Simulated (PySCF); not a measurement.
Compounds:
1. `C#CCn1cpc(C#C)c1`, C8H6NP
2. SMILES N([Si@@H](C=C)Cl)=C, C3H6ClNSi
3. `C[SiH2]O[SiH](C)C`, C3H12OSi2
4. SMILES c1(C)cpccc1F, C6H6FP
5. `C#CCC=C`, C5H6
6. `InChI=1S/C3H12OSi2/c1-4-2-3(5)6/h3H,2H2,1,5-6H3`

Relativity neglected, isolated molecule, fast rotation and ring inversion assumed for equivalent nuclei, single conformer. Structure optimised with GFN2-xTB; shielding tensors at PBE0/pcSseg-1 (GIAO); PySCF.

Chemical shifts δ = σref − σ; 1H, 13C against TMS, all at this level. Shifts are as computed. Against solution values, carbons near 30 ppm lie about +3 ppm off and those near 130 ppm about +5 ppm. Of 1211 compounds with measured shifts, 218 miss one by over three times the rms of a fit or turn the order of signals round; such compounds aren't used in these exercises.

Q: Which show a 1H signal below 0.7 ppm from a carbon-bound hydrogen?

A: 3 (0.26, 0.17: hydrogen on a methyl carbon bonded to Si).

Q: Which show a 13C signal below 10 ppm?

A: 3 (1.9, 0.5: methyl carbon bonded to Si); 6 (5.8: sp3 CH bonded to 2 Si).

Q: Which give exactly 5 13C signals?

A: 5 (δ 143.1, 123.1, 86.1, 76.4, 27.9).

Run times: 6 timed runs behind this (PBE0/pcSseg-1 NMR shielding; inputs of 11 to 18 atoms) took 9.7 to 74 s of wall time each (median 28 s), on one thread of Arm Neoverse N1 or Arm Neoverse V2 (where recorded). Some hosts were shared with other jobs, which can slow a run.
